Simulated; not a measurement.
Start from `FC(F)(F)COBCl` and change one atom or group to get `C[O][SnH]([CH3])[O]CC(F)(F)F`.

PBE0-D4/def2-TZVP geometries, multiplicity 1. Each molecule was computed in one conformer, which needn't be the lowest.

Elements past krypton have def2 core potentials.

```tsv
property	`FC(F)(F)COBCl`
LUMO energy (B3LYP/def2-TZVPP) / eV	-0.96
LUMO energy (PBE/def2-TZVPP) / eV	-1.70
LUMO energy (PBE0/def2-TZVPP) / eV	-0.73
HOMO–LUMO gap (PBE/def2-TZVPP) / eV	5.99
LUMO energy (ωB97M-V/def2-TZVPP) / eV	1.25
HOMO–LUMO gap (PBE0/def2-TZVPP) / eV	8.41
```

(1) What does the change do to each property? (Best estimate.)

Results:

(1) The calculation gave: 
```
                             property  `C[O][SnH]([CH3])[O]CC(F)(F)F`  shift
  LUMO energy (B3LYP/def2-TZVPP) / eV                           -0.57   0.39
    LUMO energy (PBE/def2-TZVPP) / eV                           -1.20   0.50
   LUMO energy (PBE0/def2-TZVPP) / eV                           -0.23   0.50
  HOMO–LUMO gap (PBE/def2-TZVPP) / eV                            5.00  -0.99
LUMO energy (ωB97M-V/def2-TZVPP) / eV                            1.43   0.18
 HOMO–LUMO gap (PBE0/def2-TZVPP) / eV                            7.54  -0.87
```

With PBE0 the HOMO rises by 1.37 eV and the LUMO rises by 0.50 eV, so the gap narrows by about 0.87 eV. PBE moves the HOMO by 1.48 eV and ωB97M-V by 1.26 eV.

B3LYP here is the variant with VWN-RPA as its local correlation; programs differ in this.

Positive LUMOs are unbound, so they and the gaps depend on the basis.

Wall-clock times of runs on species here (11 to 19 atoms): PBE0-D4/def2-TZVPP single point (2 runs), 2.8 to 5.5 s each; B97M-V/def2-TZVPP single point (2 runs), 3.6 to 9.5 s each; wB97M-V/def2-TZVPP single point (2 runs), 5.5 to 19 s each; PBE0-D4/def2-TZVP relaxation (2 runs), 62 to 80 s each. They ran on one NVIDIA H100 GPU, with 3 to 6 threads (processor not recorded). Some GPUs were shared with other jobs. The program was a development build.
